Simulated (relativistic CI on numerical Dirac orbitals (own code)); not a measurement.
## Level scheme of Ds⁶⁴⁺

Calculated at this level of theory: Dirac-Coulomb-Breit CI, separate exchange-only KLI orbitals for each configuration, model QED, unscaled Slater integrals (own radial code, finite nucleus).

Configurations in the expansion (outside the closed core [Ar] 3d10): 4s2 4p6 4d10, 4s2 4p6 4d9 4f, 4s2 4p5 4d10 4f, 4s 4p6 4d10 4f, 4s2 4p6 4d9 5s, 4s2 4p6 4d9 5p, 4s2 4p6 4d9 5d, 4s2 4p5 4d10 5s, 4s2 4p6 4d9 5f, 4s2 4p5 4d10 5p, 4s2 4p6 4d9 5g, 4s2 4p6 4d9 6s, 4s2 4p5 4d10 5d, 4s2 4p6 4d9 6p, 4s 4p6 4d10 5s, 4s2 4p5 4d10 5f, 4s2 4p6 4d9 6d, 4p6 4d10 4f2, 4p6 4d9 4f3, 4p5 4d10 4f3, 4p6 4d9 4f2 5s, 4p6 4d9 4f2 5p, 4p6 4d9 4f2 5d. Double excitations out of closed p, d and f shells are left out; levels of such configurations are missing from the list, as are those of other unlisted configurations, and high levels can miss mixing partners. These lack a partner that the ground configuration has and come out too high: 4s2 4p5 4d10 5s, 4s2 4p6 4d9 5f, 4s2 4p5 4d10 5p, 4s2 4p6 4d9 5g, 4s2 4p6 4d9 6s.

```
No.    Configuration  Term  J  E (10³ cm⁻¹)    %  Next component (%)         jj configuration (%)
  1     4s2 4p6 4d10    1S  0           0.0  100                                     closed (100)
  2   4s2 4p6 4d9 4f   3P°  0        2958.5  100                              4d5/2^5 4f5/2 (100)
  3   4s2 4p6 4d9 4f   3P°  1        3013.6   66              33 3D°           4d5/2^5 4f5/2 (97)
  4   4s2 4p6 4d9 4f   3H°  5        3056.6   53              42 1H°          4d5/2^5 4f5/2 (100)
  5   4s2 4p6 4d9 4f   3D°  2        3073.0   53              28 3F°           4d5/2^5 4f5/2 (99)
  6   4s2 4p6 4d9 4f   3F°  3        3111.6   55              18 3G°           4d5/2^5 4f5/2 (99)
  7   4s2 4p6 4d9 4f   3G°  4        3119.0   50              27 1G°          4d5/2^5 4f5/2 (100)
  8   4s2 4p6 4d9 4f   3H°  6        3373.5  100                              4d5/2^5 4f7/2 (100)
  9   4s2 4p6 4d9 4f   1D°  2        3390.7   51              33 3P°           4d5/2^5 4f7/2 (99)
 10   4s2 4p6 4d9 4f   3F°  4        3448.3   66              31 1G°          4d5/2^5 4f7/2 (100)
 11   4s2 4p6 4d9 4f   3G°  5        3472.8   82              17 1H°          4d5/2^5 4f7/2 (100)
 12   4s2 4p6 4d9 4f   3D°  3        3482.5   48              43 1F°           4d5/2^5 4f7/2 (99)
 13   4s2 4p6 4d9 4f   3D°  1        3632.7   51              28 3P°           4d5/2^5 4f7/2 (81)
 14   4s2 4p6 4d9 4f   3H°  4        4142.1   83              15 1G°  4d3/2^3 4d5/2^6 4f5/2 (100)
 15   4s2 4p6 4d9 4f   3F°  2        4176.0   52              38 1D°   4d3/2^3 4d5/2^6 4f5/2 (99)
 16   4s2 4p6 4d9 4f   3G°  3        4249.1   69              27 1F°  4d3/2^3 4d5/2^6 4f5/2 (100)
 17   4s2 4p6 4d9 4f   3P°  2        4463.6   47              40 3D°   4d3/2^3 4d5/2^6 4f7/2 (99)
 18   4s2 4p6 4d9 4f   3H°  5        4508.7   46              41 1H°  4d3/2^3 4d5/2^6 4f7/2 (100)
 19   4s2 4p6 4d9 4f   3F°  3        4552.1   41              36 3D°  4d3/2^3 4d5/2^6 4f7/2 (100)
 20   4s2 4p6 4d9 4f   3G°  4        4567.2   47              28 1G°  4d3/2^3 4d5/2^6 4f7/2 (100)
 21   4s2 4p6 4d9 4f   1P°  1        4578.2   79              16 3D°   4d3/2^3 4d5/2^6 4f5/2 (84)
 22  4s2 4p5 4d10 4f    3D  1        6952.2  100                              4p3/2^3 4f5/2 (100)
 23  4s2 4p5 4d10 4f    3G  4        7019.1   54               42 1G          4p3/2^3 4f5/2 (100)
 24  4s2 4p5 4d10 4f    3D  2        7031.4   54               43 3F           4p3/2^3 4f5/2 (97)
 25  4s2 4p5 4d10 4f    3F  3        7065.9   51               23 3G          4p3/2^3 4f5/2 (100)
 26  4s2 4p5 4d10 4f    3G  5        7333.3  100                              4p3/2^3 4f7/2 (100)
 27  4s2 4p5 4d10 4f    1F  3        7380.5   44               41 3D          4p3/2^3 4f7/2 (100)
 28  4s2 4p5 4d10 4f    3F  4        7427.6   71               25 1G          4p3/2^3 4f7/2 (100)
 29  4s2 4p5 4d10 4f    1D  2        7438.4   63               25 3D           4p3/2^3 4f7/2 (97)
 30   4s2 4p6 4d9 5s    3D  3        9608.6  100                                 4d5/2^5 5s (100)
```

Energies count from the lowest computed level; ° marks odd parity. Filled j subshells are mostly left out of the jj labels.

The mean weight of the leading LS term, summed over parents, in these 30 levels is 66 %, and that of the leading jj configuration (from the same eigenvectors) 98 %, so jj coupling describes them better and the LS labels are nominal.

At this charge energies of transitions that change n are usually good to better than 1 %, and those within a shell (Δn = 0) to a few per cent.

LS names give the leading component of a level, which can be under half, so a name can repeat, a term be missing and a line seem to break the LS rules.

The run behind this took 4.2 s (wall time) on one thread of Arm Neoverse V1. The host was shared with other jobs, which can slow a run.
